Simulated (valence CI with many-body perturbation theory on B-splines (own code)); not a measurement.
**Level structure of Hs57+**

Calculated by relativistic CI+MBPT: five valence electrons over a frozen Dirac-Fock core [Kr] 4d10, radial functions for each j: 7 s, 7 p, 7 d, 7 f, 4 g, 2 h, with the one-electron correlation potential Σ1 (screened to all orders), the two-electron term Σ2, the three-electron term Σ3, Breit, model QED; selected single and double excitations, second order for the rest (own B-spline code, finite nucleus).

The last digits are not significant, and no measured levels were compared; by estimate large intervals hold to a few tenths of a per cent, small ones and those within an open d or f shell to about a per cent. Among the levels kept, up to 460 cm⁻¹ of a level comes from second order outside the variational space, and about a tenth of that is noise between levels of different J, which matters for small intervals. Only levels of the ground parity were solved; by the run's estimate the other parity begins above the list, which can be wrong where configurations are misplaced. The start configuration was taken from a lighter ion of the sequence.

Levels 1 to 45 of 50, with energies above the lowest level, (4f5/2^5) J=5/2. "Leading %" is the weight of the configuration and term that name the level; weights of strongly mixed levels are sums over their largest components and can fall short. In the jj column 3d3/2^4 stands for four electrons in 3d with j = 3/2. Lifetimes count E1, E2, E3, M1 and M2 decay at the calculated energies, and are blank where another channel may lead or the interval is too uncertain; long ones can be off by a factor of two.

| No. | Configuration | Term | J | E (eV) | Leading % | Lifetime | Second component | Leading jj |
| --- | --- | --- | --- | --- | --- | --- | --- | --- |
| 1 | 4f⁵ | ⁴G° | 5/2 | 0.000 | 34 |  | 23 % 4f⁵ ²F° | 4f5/2^5 (98 %) |
| 2 | 4f⁵ | ⁴G° | 7/2 | 30.231 | 39 | 1.89 μs | 36 % 4f⁵ ⁶H° | 4f5/2^4 4f7/2 (98 %) |
| 3 | 4f⁵ | ⁶H° | 5/2 | 31.901 | 30 | 2.20 μs | 15 % 4f⁵ ⁴D° | 4f5/2^4 4f7/2 (97 %) |
| 4 | 4f⁵ | ⁴F° | 3/2 | 32.942 | 38 | 3.61 μs | 28 % 4f⁵ ⁶F° | 4f5/2^4 4f7/2 (98 %) |
| 5 | 4f⁵ | ⁴D° | 1/2 | 35.415 | 37 | 2.59 ms | 32 % 4f⁵ ²P° | 4f5/2^4 4f7/2 (96 %) |
| 6 | 4f⁵ | ²L° | 15/2 | 36.023 | 30 |  | 23 % 4f⁵ ²K° | 4f5/2^4 4f7/2 (99 %) |
| 7 | 4f⁵ | ²H° | 9/2 | 37.459 | 24 | 267 μs | 17 % 4f⁵ ⁴I° | 4f5/2^4 4f7/2 (95 %) |
| 8 | 4f⁵ | ²I° | 11/2 | 39.061 | 21 | 33.3 ms | 19 % 4f⁵ ⁴I° | 4f5/2^4 4f7/2 (96 %) |
| 9 | 4f⁵ | ²K° | 13/2 | 39.847 | 24 | 4.15 ms | 20 % 4f⁵ ⁴L° | 4f5/2^4 4f7/2 (95 %) |
| 10 | 4f⁵ | ²G° | 7/2 | 42.263 | 21 | 41.2 μs | 14 % 4f⁵ ⁴F° | 4f5/2^4 4f7/2 (91 %) |
| 11 | 4f⁵ | ²H° | 9/2 | 45.392 | 19 | 209 μs | 17 % 4f⁵ ²G° | 4f5/2^4 4f7/2 (92 %) |
| 12 | 4f⁵ | ²D° | 5/2 | 47.596 | 20 | 18.7 μs | 18 % 4f⁵ ²F° | 4f5/2^4 4f7/2 (94 %) |
| 13 | 4f⁵ | ²H° | 11/2 | 49.286 | 24 | 340 μs | 20 % 4f⁵ ⁴G° | 4f5/2^4 4f7/2 (92 %) |
| 14 | 4f⁵ | ⁴P° | 3/2 | 50.298 | 26 | 102 μs | 21 % 4f⁵ ²P° | 4f5/2^4 4f7/2 (97 %) |
| 15 | 4f⁵ | ⁴D° | 7/2 | 63.241 | 27 | 33.3 μs | 23 % 4f⁵ ²F° | 4f5/2^4 4f7/2 (90 %) |
| 16 | 4f⁵ | ⁶H° | 9/2 | 64.431 | 41 | 1.03 μs | 21 % 4f⁵ ⁴G° | 4f5/2^3 4f7/2^2 (95 %) |
| 17 | 4f⁵ | ⁶F° | 5/2 | 65.964 | 34 | 967 ns | 25 % 4f⁵ ²F° | 4f5/2^3 4f7/2^2 (97 %) |
| 18 | 4f⁵ | ⁴M° | 15/2 | 66.997 | 36 | 2.13 μs | 32 % 4f⁵ ⁴I° | 4f5/2^3 4f7/2^2 (98 %) |
| 19 | 4f⁵ | ⁶F° | 7/2 | 67.267 | 23 | 1.25 μs | 19 % 4f⁵ ⁶H° | 4f5/2^3 4f7/2^2 (92 %) |
| 20 | 4f⁵ | ⁴F° | 3/2 | 67.630 | 45 | 1.47 μs | 31 % 4f⁵ ⁶F° | 4f5/2^3 4f7/2^2 (98 %) |
| 21 | 4f⁵ | ⁶H° | 11/2 | 67.795 | 39 | 2.03 μs | 22 % 4f⁵ ⁴K° | 4f5/2^3 4f7/2^2 (93 %) |
| 22 | 4f⁵ | ²P° | 1/2 | 68.018 | 47 | 1.41 μs | 46 % 4f⁵ ⁶F° | 4f5/2^3 4f7/2^2 (96 %) |
| 23 | 4f⁵ | ⁴L° | 13/2 | 68.725 | 30 | 2.34 μs | 27 % 4f⁵ ⁶H° | 4f5/2^3 4f7/2^2 (95 %) |
| 24 | 4f⁵ | ⁴M° | 17/2 | 69.110 | 51 | 3.01 μs | 20 % 4f⁵ ²L° | 4f5/2^3 4f7/2^2 (99 %) |
| 25 | 4f⁵ | ⁴F° | 5/2 | 70.710 | 19 | 1.56 μs | 18 % 4f⁵ ⁴P° | 4f5/2^3 4f7/2^2 (92 %) |
| 26 | 4f⁵ | ⁴G° | 7/2 | 71.806 | 37 | 2.77 μs | 17 % 4f⁵ ⁴H° | 4f5/2^3 4f7/2^2 (96 %) |
| 27 | 4f⁵ | ⁶F° | 9/2 | 72.235 | 26 | 2.57 μs | 24 % 4f⁵ ⁴I° | 4f5/2^3 4f7/2^2 (92 %) |
| 28 | 4f⁵ | ⁴L° | 15/2 | 73.086 | 46 | 4.53 μs | 22 % 4f⁵ ⁴K° | 4f5/2^3 4f7/2^2 (98 %) |
| 29 | 4f⁵ | ²N° | 21/2 | 73.280 | 46 |  | 35 % 4f⁵ ²O° | 4f5/2^3 4f7/2^2 (99 %) |
| 30 | 4f⁵ | ²N° | 19/2 | 73.335 | 38 | 1.97 ms | 26 % 4f⁵ ⁴M° | 4f5/2^3 4f7/2^2 (97 %) |
| 31 | 4f⁵ | ⁴P° | 3/2 | 73.496 | 38 | 3.13 μs | 22 % 4f⁵ ⁶P° | 4f5/2^3 4f7/2^2 (97 %) |
| 32 | 4f⁵ | ⁴H° | 9/2 | 73.756 | 35 | 3.76 μs | 20 % 4f⁵ ⁴G° | 4f5/2^3 4f7/2^2 (95 %) |
| 33 | 4f⁵ | ²M° | 17/2 | 74.209 | 52 | 2.35 ms | 28 % 4f⁵ ²L° | 4f5/2^3 4f7/2^2 (99 %) |
| 34 | 4f⁵ | ²H° | 11/2 | 74.392 | 25 |  | 23 % 4f⁵ ⁴I° | 4f5/2^3 4f7/2^2 (96 %) |
| 35 | 4f⁵ | ⁴K° | 13/2 | 74.466 | 30 | 4.09 μs | 25 % 4f⁵ ²K° | 4f5/2^3 4f7/2^2 (98 %) |
| 36 | 4f⁵ | ²K° | 13/2 | 75.357 | 32 | 6.50 μs | 23 % 4f⁵ ⁴K° | 4f5/2^3 4f7/2^2 (98 %) |
| 37 | 4f⁵ | ⁴I° | 9/2 | 76.563 | 24 | 2.44 μs | 20 % 4f⁵ ⁴F° | 4f5/2^3 4f7/2^2 (97 %) |
| 38 | 4f⁵ | ⁶F° | 11/2 | 76.615 | 25 | 2.57 μs | 24 % 4f⁵ ⁴G° | 4f5/2^3 4f7/2^2 (88 %) |
| 39 | 4f⁵ | ⁴G° | 5/2 | 77.365 | 37 | 5.01 μs | 24 % 4f⁵ ⁴F° | 4f5/2^3 4f7/2^2 (95 %) |
| 40 | 4f⁵ | ²K° | 15/2 | 78.602 | 41 | 10.7 μs | 24 % 4f⁵ ²L° | 4f5/2^3 4f7/2^2 (98 %) |
| 41 | 4f⁵ | ²F° | 7/2 | 79.003 | 25 | 3.57 μs | 23 % 4f⁵ ⁴F° | 4f5/2^3 4f7/2^2 (94 %) |
| 42 | 4f⁵ | ⁴G° | 5/2 | 79.909 | 42 | 1.72 μs | 20 % 4f⁵ ⁶P° | 4f5/2^3 4f7/2^2 (96 %) |
| 43 | 4f⁵ | ²H° | 11/2 | 80.271 | 33 |  | 23 % 4f⁵ ²I° | 4f5/2^3 4f7/2^2 (96 %) |
| 44 | 4f⁵ | ⁴H° | 7/2 | 81.271 | 35 | 6.49 μs | 31 % 4f⁵ ²G° | 4f5/2^3 4f7/2^2 (96 %) |
| 45 | 4f⁵ | ²D° | 3/2 | 81.288 | 30 | 3.37 μs | 18 % 4f⁵ ⁴F° | 4f5/2^3 4f7/2^2 (98 %) |

Where two levels of one J and parity lie close, their mixing, g and order are uncertain.

The ionisation energy to 4f⁴ ³H4 of the next ion comes out as 3483.3 eV. All 50 levels together are meant to be complete up to 85.533 eV.

Time and hardware: the run behind this took 14 min of wall time on one thread of Arm Neoverse N1. The host was shared, so the time is rough.
